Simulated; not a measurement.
Tl4+, configuration [Kr] 4d10 4f14 5s1 5p6 5d9 6p1 (not the ground configuration).

Method: Dirac Kohn-Sham, PBE, spin-unpolarised, spherical densities, finite nucleus; open shells are shared between the two j in proportion to 2j + 1; Fermi nuclear charge, rms radius 5.4759 fm; computed with a radial shooting solver on a logarithmic mesh with Libxc functionals.

Energy parts (hartree):
| part | energy |
|---|---|
| total | -20274.2603 |
| kinetic | 23470.5499 |
| electron-nucleus | -51053.9749 |
| Hartree | 7688.9303 |
| exchange-correlation | -379.7657 |

Orbitals (lengths in bohr, moments of r in powers of bohr; r(max) is where P^2 peaks; r(90%) holds 90 % of the orbital's charge):
orbital	occ.	eigenvalue (hartree)	<r>	r(90%)	<r^2>	r(max)	small-component weight
1s1/2	2	-3141.773	0.01632	0.0299	0.0003691	0.01003	9.51e-02
2s1/2	2	-560.7061	0.06808	0.107	0.005550	0.05837	2.19e-02
2p1/2	2	-538.5144	0.05589	0.0934	0.003911	0.04279	2.20e-02
2p3/2	4	-462.6078	0.06468	0.105	0.005095	0.05039	1.94e-02
3s1/2	2	-135.4350	0.1770	0.261	0.03598	0.1642	7.35e-03
3p1/2	2	-125.3803	0.1674	0.252	0.03272	0.1530	7.30e-03
3p3/2	4	-108.5049	0.1835	0.275	0.03909	0.1684	6.55e-03
3d3/2	4	-91.84029	0.1595	0.248	0.02987	0.1309	6.44e-03
3d5/2	6	-88.23586	0.1644	0.254	0.03159	0.1351	6.24e-03
4s1/2	2	-31.86532	0.3915	0.562	0.1732	0.3695	2.52e-03
4p1/2	2	-27.52369	0.3930	0.571	0.1759	0.3672	2.42e-03
4p3/2	4	-23.41928	0.4273	0.619	0.2075	0.3985	2.14e-03
4d3/2	4	-16.31516	0.4330	0.645	0.2167	0.3902	1.93e-03
4d5/2	6	-15.54868	0.4441	0.661	0.2276	0.3998	1.86e-03
4f5/2	6	-6.37524	0.4627	0.736	0.2568	0.3556	1.50e-03
4f7/2	8	-6.20540	0.4691	0.746	0.2639	0.3601	1.47e-03
5s1/2	1	-6.81125	0.8697	1.24	0.8469	0.8060	6.77e-04
5p1/2	2	-5.33297	0.9276	1.33	0.9684	0.8454	5.94e-04
5p3/2	4	-4.55847	1.014	1.46	1.156	0.9205	5.08e-04
5d3/2	3.6	-2.47455	1.236	1.84	1.749	1.063	3.41e-04
5d5/2	5.4	-2.37621	1.272	1.89	1.851	1.092	3.24e-04
5f5/2	0	-0.75203	2.703	4.18	8.518	2.246	6.75e-05
5f7/2	0	-0.74848	2.726	4.20	8.652	2.272	6.61e-05
6s1/2	0	-1.83683	2.012	2.85	4.507	1.845	1.46e-04
6p1/2	0.333333	-1.45985	2.273	3.24	5.761	2.066	1.15e-04
6p3/2	0.666667	-1.33682	2.458	3.49	6.727	2.249	1.01e-04

The highest occupied level is 6p3/2 at -36.377 eV. The configuration is held as typed, so some empty levels lie below it. The electron density at the nucleus is 2.521e+06 e/bohr^3.

Timing: the calculation behind this took 0.22 s on one thread (processor not recorded).
